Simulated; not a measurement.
`NC1=NCB1` + H₂ → `B1C=NC1` + NH₃ at 700 K and 1 bar (hydrogenolysis of a C–N bond).

Calculated with an electronic-structure code (gas phase, PBE0-D4/def2-TZVP geometries, no zero-point term in ΔE). CCSD(T)/CBS adds triple-zeta CCSD(T) − MP2 to the extrapolated MP2 energy (def2 sets, frozen cores). This one scheme is used for every species. Each species was taken in one conformer, which may not be the lowest. Close contacts that the SMILES don't draw, and that count in the energies: B···N 1.81 Å in `NC1=NCB1`; N···B 1.89 Å in `B1C=NC1`.

```
   species  CCSD(T)/CBS energy (Eh)  H − E (kJ/mol)  S (J/(mol·K))
`NC1=NCB1`               -213.25442           268.4          392.4
        H₂                 -1.17544            46.8          155.3
 `B1C=NC1`               -157.92628           206.5          341.0
       NH₃                -56.50880           116.9          226.5
```

H − E and S are ideal-gas, rigid-rotor, harmonic terms from PBE0-D4/def2-TZVP, for one conformer and one mirror image of each species. For small species the MP2-based limit differs from directly extrapolated CCSD(T) by up to some mEh (0.8 for H₂); such offsets cancel only in part. 1 Eh = 2625.50 kJ/mol, R = 8.31446 J/(mol·K).

Question: By hand: ΔE, ΔH, ΔS and ΔG.

Answer: ΔE = (-157.92628) + (-56.50880) − (-213.25442) − (-1.17544) = -0.00522 Eh = -13.7 kJ/mol. Δ(H − E) = 206.5 + 116.9 − 268.4 − 46.8 = 8.2, so ΔH = -5.5 kJ/mol. ΔS = 341.0 + 226.5 − 392.4 − 155.3 = 19.8 J/(mol·K). ΔG = -5.5 − 700 × (19.8)/1000 = -19.4 kJ/mol.

Question: By hand: the equilibrium constant, and the temperature at which ΔG would vanish if ΔH and ΔS stayed fixed.

Answer: log₁₀ K = −ΔG/(RT ln 10) = 1.4. ΔH and −TΔS have one sign here, so there is no such temperature.

TΔS isn't small against ΔH here. A doubt of 5 kJ/mol in ΔE shifts log₁₀ K by 0.4 here. Other conformers and mirror images would add mixing entropy, several J/(mol·K) or more a flexible species. These are equilibria of isolated gas molecules and say nothing of rates. Largest T1 diagnostic: 0.015 (customary marks: 0.02 for closed shells, 0.045 for open ones).

Wall times of runs on species here (2 to 10 atoms): PBE0-D4/def2-TZVP relaxation (4 runs), 0.15 to 40 s each; PBE0-D4/def2-TZVP vibrational analysis (4 runs), 0.15 s to 3.1 min each. They ran on 2 threads of various AMD EPYC and Arm Neoverse processors (where recorded). Some hosts were shared, and the program was a development build.
